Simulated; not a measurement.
Reactions of Ge4H10O (`[OH][Ge]([GeH3])([GeH3])[GeH3]`).

Computed with an electronic-structure code on PBE0-D4/def2-TZVP structures; ΔE is electronic, products minus reactants. CCSD(T)/CBS adds triple-zeta CCSD(T) − MP2 to the extrapolated MP2 energy (def2 sets, frozen cores). This one scheme is used for every species, atoms too. Functionals use def2-TZVPP. Open shells (•) are unrestricted, without spin–orbit coupling. Spin–orbit coupling would lower the free atoms: a little for O; clearly for Ge. For Ge outer-core shells are correlated without core-valence functions, so the limit isn't a true one: a few kJ/mol of doubt a bond, and 10 to 20 or more in all where bonds break to atoms. Scalar relativity is left out up to krypton. One conformer a species, not always the lowest.

| reaction | B2PLYP (eV) | PBE-D4 (eV) | PBE0-D4 (eV) |
| --- | --- | --- | --- |
| `[OH][Ge]([GeH3])([GeH3])[GeH3]` + `[SiH3]S` → `[SiH3][S][GeH3]` + `[OH][GeH]([GeH3])[GeH3]` | -0.13 | -0.06 | -0.10 |
| `[OH][Ge]([GeH3])([GeH3])[GeH3]` → `[OH][GeH]([GeH3])[GeH3]` + `[GeH2]` | 2.05 | 2.20 | 2.27 |
| `[OH][Ge]([GeH3])([GeH3])[GeH3]` + `NB(O)F` → `NB(F)[O][GeH3]` + `[OH][GeH]([GeH3])[GeH3]` | -0.03 | 0.18 | 0.14 |
| `[OH][Ge]([GeH3])([GeH3])[GeH3]` + `O[SiH](O)F` → `O[SiH](F)[O][GeH3]` + `[OH][GeH]([GeH3])[GeH3]` | -0.05 | 0.16 | 0.11 |
| `[OH][Ge]([GeH3])([GeH3])[GeH3]` + `N=C1O[SiH2]1` → `[GeH3]/[N]=C1\O[SiH2]1` + `[OH][GeH]([GeH3])[GeH3]` | 0.23 | 0.40 | 0.37 |
| `[OH][Ge]([GeH3])([GeH3])[GeH3]` + `NB(O)Cl` → `NB(Cl)[O][GeH3]` + `[OH][GeH]([GeH3])[GeH3]` | 0.18 | 0.38 | 0.34 |
| `[OH][Ge]([GeH3])([GeH3])[GeH3]` + `OCBCl` → `ClBC[O][GeH3]` + `[OH][GeH]([GeH3])[GeH3]` | 0.22 | 0.42 | 0.39 |
| `[OH][Ge]([GeH3])([GeH3])[GeH3]` → 4 Ge• + 10 H• + O• | 42.20 | 42.61 | 42.31 |
| `[OH][Ge]([GeH3])([GeH3])[GeH3]` + H₂ → `[OH][GeH]([GeH3])[GeH3]` + GeH₄ | 0.12 | 0.28 | 0.22 |

Problem. Give the CCSD(T)/CBS values in the same order. (An estimate is asked.)

Solution. Computed: -0.11, 2.18, 0.06, 0.02, 0.29, 0.25, 0.29, 43.37, 0.22 eV.

Largest T1 diagnostic: 0.017, for `N=C1O[SiH2]1`.

Wall times of runs on species here (2 to 15 atoms): PBE-D4/def2-TZVPP single point (17 runs), 0.1 to 15 s each on 2 to 4 threads, plus one NVIDIA H100 GPU for one of the runs; PBE0-D4/def2-TZVP vibrational analysis (14 runs), 0.15 s to 3.2 min each on 2 to 4 threads, plus one NVIDIA H100 GPU for one of the runs. They ran on various Arm Neoverse and Intel Xeon processors (where recorded). Some hosts and some GPUs were shared with other jobs. The program was a development build.
